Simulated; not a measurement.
Program: an electronic-structure code.

Input:

```yaml
accuracy: low
crystal:
  lattice:
    - [5.048742, 0.0, 0.0]
    - [0.0, 5.048742, 0.0]
    - [0.0, 0.0, 19.379219]
  atoms:
    - { symbol: H, position: [0.4277868, 0.0, 0.0516017] }
    - { symbol: H, position: [0.0722132, 0.0, 0.0516017] }
    - { symbol: H, position: [0.9277868, 0.0, 0.0516017] }
    - { symbol: H, position: [0.5722132, 0.0, 0.0516017] }
    - { symbol: H, position: [0.4277868, 0.5, 0.0516017] }
    - { symbol: H, position: [0.0722132, 0.5, 0.0516017] }
    - { symbol: H, position: [0.9277868, 0.5, 0.0516017] }
    - { symbol: H, position: [0.5722132, 0.5, 0.0516017] }
    - { symbol: C, position: [0.25, 0.0, 0.0843532] }
    - { symbol: C, position: [0.75, 0.0, 0.0843532] }
    - { symbol: C, position: [0.25, 0.5, 0.0843532] }
    - { symbol: C, position: [0.75, 0.5, 0.0843532] }
    - { symbol: C, position: [0.25, 0.25, 0.1304077] }
    - { symbol: C, position: [0.75, 0.25, 0.1304077] }
    - { symbol: C, position: [0.25, 0.75, 0.1304077] }
    - { symbol: C, position: [0.75, 0.75, 0.1304077] }
    - { symbol: C, position: [0.0, 0.25, 0.1764622] }
    - { symbol: C, position: [0.5, 0.25, 0.1764622] }
    - { symbol: C, position: [0.0, 0.75, 0.1764622] }
    - { symbol: C, position: [0.5, 0.75, 0.1764622] }
    - { symbol: C, position: [0.0, 0.0, 0.2225167] }
    - { symbol: C, position: [0.5, 0.0, 0.2225167] }
    - { symbol: C, position: [0.0, 0.5, 0.2225167] }
    - { symbol: C, position: [0.5, 0.5, 0.2225167] }
    - { symbol: C, position: [0.25, 0.0969069, 0.263411] }
    - { symbol: C, position: [0.75, 0.0969069, 0.263411] }
    - { symbol: C, position: [0.25, 0.4030931, 0.263411] }
    - { symbol: C, position: [0.75, 0.4030931, 0.263411] }
    - { symbol: F, position: [0.75, 0.0029122, 0.3291783] }
    - { symbol: F, position: [0.25, 0.4970878, 0.3291783] }
    - { symbol: F, position: [0.75, 0.4970878, 0.3291783] }
    - { symbol: Ge, position: [0.7362131, 0.0036195, 0.581094], spin: 1.0 }
    - { symbol: H, position: [1.0217964, 0.0140072, 0.5548035] }
    - { symbol: H, position: [0.5845842, 0.2455532, 0.5548035] }
    - { symbol: H, position: [0.6025615, -0.2486907, 0.5548035] }
    - { symbol: H, position: [0.7362131, 0.0036195, 0.6600445] }
magnetization:
  spin_polarized: true
basis:
  ecutwfc: 420.0
kpoints:
  mp_grid: { grid: [2, 2, 1] }
hamiltonian:
  xc: pbe
  pseudopotentials: { kind: paw, paw: { folder: soft_1 } }
scf:
  occupations: { method: fermi_dirac, width: 0.05 }
  lower_state_search: "off"
  max_iter: 55
md:
  timestep: -0.5
  n_steps: 25
  ensemble: nve
  initial_velocities: zero
  seed: 820837
  initial_site_velocities:
    - { site: 31, velocity: [0.0, 0.0, -0.070953] }
    - { site: 32, velocity: [0.0, 0.0, -0.070953] }
    - { site: 33, velocity: [0.0, 0.0, -0.070953] }
    - { site: 34, velocity: [0.0, 0.0, -0.070953] }
    - { site: 35, velocity: [0.0, 0.0, -0.070953] }
  constraints: [{ sites: [0, 1, 2, 3, 4, 5, 6, 7, 8, 9, 10, 11, 12, 13, 14, 15] }]
```

Launched with:

```bash
$ dft run input.yaml --threads 2 --pin off --max-ram 5120MiB --backend cpu --events-out ev --progress --plain --runs-dir out
```

Q: Does this input run?

A: The program refused the input.

```
Error: invalid value for `md.timestep`: must be finite and > 0; got -0.5 fs
```

Cost: the PBE dynamics run behind this (36 atoms in its input) lasted 0.03 s of wall time on 2 threads of Arm Neoverse V1. The host was shared with other jobs. The program was a development build.
